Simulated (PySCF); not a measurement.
**Radial density of Fm⁸⁹⁺ (fermium, charge +89)**

BLYP, [Ne] 3s1, 2S determinant. All numbers are calculated (PySCF 2.14, the non-relativistic Hamiltonian (point nucleus), in an even-tempered Gaussian basis (16 s from 36 bohr⁻², ratio 2.5; 10 p from 46 bohr⁻², ratio 2.5; 4 d from 170 bohr⁻², ratio 2.7; 4 f from 250 bohr⁻², ratio 2.7)).

```json
{"r (bohr)": "0.000221", "4πr²ρ (e/bohr)": "0.4204", "4πr²(ρα − ρβ)": "0.0061"}
{"r (bohr)": "0.000372", "4πr²ρ (e/bohr)": "1.154", "4πr²(ρα − ρβ)": "0.0166"}
{"r (bohr)": "0.000626", "4πr²ρ (e/bohr)": "3.103", "4πr²(ρα − ρβ)": "0.0447"}
{"r (bohr)": "0.00105", "4πr²ρ (e/bohr)": "8.061", "4πr²(ρα − ρβ)": "0.1159"}
{"r (bohr)": "0.00177", "4πr²ρ (e/bohr)": "19.75", "4πr²(ρα − ρβ)": "0.2823"}
{"r (bohr)": "0.00298", "4πr²ρ (e/bohr)": "43.90", "4πr²(ρα − ρβ)": "0.6158"}
{"r (bohr)": "0.00501", "4πr²ρ (e/bohr)": "82.89", "4πr²(ρα − ρβ)": "1.0952"}
{"r (bohr)": "0.00843", "4πr²ρ (e/bohr)": "120.1", "4πr²(ρα − ρβ)": "1.2801"}
{"r (bohr)": "0.0142", "4πr²ρ (e/bohr)": "120.1", "4πr²(ρα − ρβ)": "0.4498"}
{"r (bohr)": "0.0239", "4πr²ρ (e/bohr)": "108.0", "4πr²(ρα − ρβ)": "0.3669"}
{"r (bohr)": "0.0401", "4πr²ρ (e/bohr)": "146.0", "4πr²(ρα − ρβ)": "3.4044"}
{"r (bohr)": "0.0675", "4πr²ρ (e/bohr)": "95.42", "4πr²(ρα − ρβ)": "0.3119"}
{"r (bohr)": "0.113", "4πr²ρ (e/bohr)": "17.97", "4πr²(ρα − ρβ)": "7.3260"}
{"r (bohr)": "0.191", "4πr²ρ (e/bohr)": "4.622", "4πr²(ρα − ρβ)": "4.5513"}
{"r (bohr)": "0.321", "4πr²ρ (e/bohr)": "0.08654", "4πr²(ρα − ρβ)": "0.0865"}
```

A non-relativistic calculation at this Z misses sizeable relativistic shifts. Spin-orbit coupling, which splits the p, d and f shells strongly at this Z, is absent.
